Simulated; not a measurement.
Hs2+, configuration [Rn] 5f14 6d5 7s0.75 7d0.25 (fractional occupations, a model configuration).

Method: Dirac Kohn-Sham, LDA (Slater exchange, Perdew-Zunger correlation), spin-unpolarised, spherical densities, finite nucleus; open shells fill j = l - 1/2 first; Fermi nuclear charge, rms radius 5.97 fm (estimated from 0.836 A^(1/3) + 0.57 fm); computed with a radial shooting solver on a logarithmic mesh with Libxc functionals.

Energy parts (eV):
| part | energy |
|---|---|
| total | -1165725.81 |
| kinetic | 1599673.34 |
| electron-nucleus | -3167472.18 |
| Hartree | 419255.40 |
| exchange-correlation | -17182.37 |

Orbitals (lengths in bohr, moments of r in powers of bohr; <r^-3> diverges for s and p1/2):
orbital  occ.  eigenvalue (eV)  <r^-3>      <r^2>      <r>       <r^4>
1s1/2       2        -173370.1       -  0.0001603  0.01053   7.890e-08
2s1/2       2        -34618.93       -   0.002292  0.04322   9.712e-06
2p1/2       2        -33680.07       -   0.001499  0.03388   5.163e-06
2p3/2       4        -24857.67   64320   0.002648  0.04655  0.00001386
3s1/2       2        -9186.479       -    0.01505   0.1139   0.0003478
3p1/2       2        -8730.797       -    0.01320   0.1057   0.0002828
3p3/2       4        -6616.034   17160    0.01918   0.1283   0.0005765
3d3/2       4        -5897.024    3104    0.01409   0.1095   0.0003496
3d5/2       6        -5518.842    2132    0.01562   0.1158   0.0004209
4s1/2       2        -2575.573       -    0.06790   0.2448    0.006598
4p1/2       2        -2355.465       -    0.06612   0.2405    0.006405
4p3/2       4        -1761.836    4936    0.09067   0.2824     0.01189
4d3/2       4        -1416.476   867.4    0.08666   0.2743     0.01143
4d5/2       6        -1316.911   575.3    0.09379   0.2857     0.01332
4f5/2       6        -862.1867   154.5    0.08154   0.2655     0.01130
4f7/2       8        -833.3513   140.9    0.08470   0.2709     0.01213
5s1/2       2        -653.0564       -     0.2666   0.4879     0.09891
5p1/2       2        -556.7835       -     0.2786   0.4976      0.1096
5p3/2       4        -391.3249    1366     0.3809   0.5824      0.2052
5d3/2       4        -250.6448   213.1     0.4395   0.6224      0.2854
5d5/2       6        -226.7792   138.1     0.4780   0.6492      0.3382
6s1/2       2        -123.7281       -      1.179    1.028       1.967
6p1/2       2         -91.3030       -      1.384    1.111       2.782
5f5/2       6         -64.5666   25.12     0.7399   0.7933      0.9678
6p3/2       4         -60.5852   235.5      2.065    1.357       6.280
5f7/2       8         -60.0632   22.37     0.7802   0.8141       1.085
6d3/2       4         -25.2125   21.10      3.836    1.829       24.11
7s1/2    0.75         -24.6588       -      6.931    2.494       69.47
6d5/2       1         -22.9421   12.82      4.342    1.945       30.97
7d3/2    0.25          -7.6136   2.466      30.98    5.259        1393
7d5/2       0          -7.3366   1.637      33.40    5.463        1609

The highest occupied level is 7d3/2 at -7.614 eV. The density falls to 0.001 e/bohr^3 at r = 4.03 bohr.

Run time: the run behind this took 0.29 s of wall time on one thread (processor not recorded).
